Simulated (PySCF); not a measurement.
## Radial density of Ac⁷⁸⁺ (actinium, charge +78)

M06, [Ne] 3s1, 2S determinant. Calculation: PySCF 2.14, in an even-tempered Gaussian basis (16 s from 27 bohr⁻², ratio 2.5; 12 p from 36 bohr⁻², ratio 2.5; 4 d from 130 bohr⁻², ratio 2.7; 4 f from 190 bohr⁻², ratio 2.7); scalar relativity by spin-free X2C-1e.

```csv
r (bohr),4πr²ρ (e/bohr),4πr²(ρα − ρβ)
0.0164,101.9,-0.0058
0.0275,112.2,1.8717
0.0463,141.5,2.9608
0.0779,64.64,0.4006
0.131,13.78,9.1671
0.220,2.102,2.0838
0.371,0.02122,0.0212
```

Densities and radii are taken from the X2C orbitals without a picture-change correction, which distorts them close to the nucleus.

Spin-orbit coupling, which splits the p, d and f shells strongly at this Z, is absent.

Task: Where is the radial spin density 4πr²(ρα − ρβ) most negative, and why is it negative at all?

Result: Around r = 0.0164 bohr, down to -0.0058 e/bohr: exchange with the open shell polarises the paired shells in an unrestricted calculation.
